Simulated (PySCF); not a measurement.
# Isomerisation enthalpies of C6H9N

**What was measured.**

From CRC Handbook of Chemistry and Physics, for the gas at 298.15 K: enthalpy of formation of `Cc1ccc(C)[nH]1` (2,5-dimethylpyrrole) 39.8 kJ/mol; enthalpy of formation of `N#CC1CCCC1` 44.1 kJ/mol.

The runs below try to reproduce these values; the comparison stands at the end.

Differences of these values give the isomerisation enthalpies. Geometries: PBE0-D3(BJ)/def2-SVP; runs in PySCF, gas phase, with a dispersion term only where the level names one. Total electronic energies (Eh):

| SMILES | PBE0-D3(BJ)/def2-SVP | PBE0/pcSseg-1 |
| --- | --- | --- |
| Cc1ccc(C)[nH]1 | -288.27465 | -288.42851 |
| N#CC1CCCC1 | -288.25342 | -288.41297 |

Zero-point and thermal terms are left out, so the computed numbers are electronic energies.

**Comparison with experiment**

Relative to `Cc1ccc(C)[nH]1`, the lowest by measurement, in kJ/mol (measured: enthalpies at 298.15 K; computed: electronic energies):

| SMILES | measured | PBE0-D3(BJ)/def2-SVP | PBE0/pcSseg-1 |
| --- | --- | --- | --- |
| Cc1ccc(C)[nH]1 | 0.0 | 0.0 | 0.0 |
| N#CC1CCCC1 | 4.3 | 55.7 | 40.8 |

Measured values: 39.8 kJ/mol (298.15 K; CRC Handbook of Chemistry and Physics) for the first row; the others come from the same table. Unsigned miss: PBE0/pcSseg-1 36.5, PBE0-D3(BJ)/def2-SVP 51.4 kJ/mol. One conformer stands for `N#CC1CCCC1`, not necessarily the lowest, while the measurement averages over conformers. Where a level misses, the cause wasn't examined.

Wall times with 16 atoms in the input: PBE0/pcSseg-1 NMR shielding (2 runs), 16 s each; PBE0-D3(BJ)/def2-SVP geometry optimisation (2 runs), 26 to 27 s each. They ran on one thread (processor not recorded). This isn't a like-for-like benchmark.
